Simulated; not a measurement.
The numbers below are computed, except where a source is named.
All-electron atom: Cn in [Hg] 5f14 6p5.5 6d10 7s2 7d0.5 (fractional occupations, a model configuration). Level of theory: Dirac Kohn-Sham, exchange-only LDA, spin-unpolarised, spherical densities, point nucleus; open shells fill j = l - 1/2 first (a radial shooting solver on a logarithmic mesh with Libxc functionals).

Spin-orbit splittings of the eigenvalues, e(l+1/2) - e(l-1/2), with zeta = 2 splitting/(2l+1) and mean radii in bohr:

shell	occ.	splitting (eV)	zeta (eV)	<r> j=l-1/2	<r> j=l+1/2
2p	6	10900	7264	0.03116	0.04462
3p	6	2635	1757	0.09852	0.1225
3d	10	447.2	178.9	0.1044	0.1109
4p	6	750.5	500.3	0.2244	0.2684
4d	10	120.3	48.10	0.2597	0.2713
4f	14	35.36	10.10	0.2505	0.2559
5p	6	215.6	143.7	0.4602	0.5469
5d	10	30.23	12.09	0.5785	0.6044
5f	14	6.325	1.807	0.7032	0.7203
6p	5.5	44.65	29.77	0.9906	1.227
6d	10	3.346	1.338	1.633	1.777
7p	0	2.855	1.904	3.060	4.470
7d	0.5	0.001753	0.0007012	19.06	19.19

The calculation behind this took 0.25 s of wall time on one thread (processor not recorded).
